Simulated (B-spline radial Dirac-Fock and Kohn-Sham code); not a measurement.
# Satellites and hypersatellites of the K lines of Bk⁴³⁺

System: berkelium as Bk⁴³⁺, configuration [Kr] 4d10 4f8.

These are calculated numbers from a radial B-spline solver; the model is multi-electron Dirac-Fock with separately optimised hole states, Breit and Lamb-shift corrections added in first order. Each two-hole energy is an average over J within one jj subconfiguration, not an observable level; in light atoms, where LS coupling holds, the j-resolved values are not observed lines, and for a K spectator the Kα1 hypersatellite is nearly forbidden. Electron correlation is not included.

Lines without a spectator: Kα2 (K-L2) 107193.1 eV, Kα1 (K-L3) 112132.5 eV, Kβ3 (K-M2) 125453.8 eV, Kβ1 (K-M3) 126628.1 eV. Shifts in eV with one spectator hole (a dash: not computed, or left out as unreliable):

| spectator hole | Kα2 | Kα1 | Kβ3 | Kβ1 |
| --- | --- | --- | --- | --- |
| K (1s) | +1546.4 | +1767.4 | +2036.9 | +2091.3 |
| L2 (2p1/2) | +226.3 | +337.0 | – | +566.0 |
| L3 (2p3/2) | +116.0 | +147.9 | +330.0 | – |
| M2 (3p1/2) | – | +60.5 | +100.6 | +121.3 |
| M3 (3p3/2) | +21.10 | – | +67.0 | +72.2 |
| M4 (3d3/2) | +6.19 | +4.63 | – | – |
| M5 (3d5/2) | -0.42 | +6.19 | – | – |
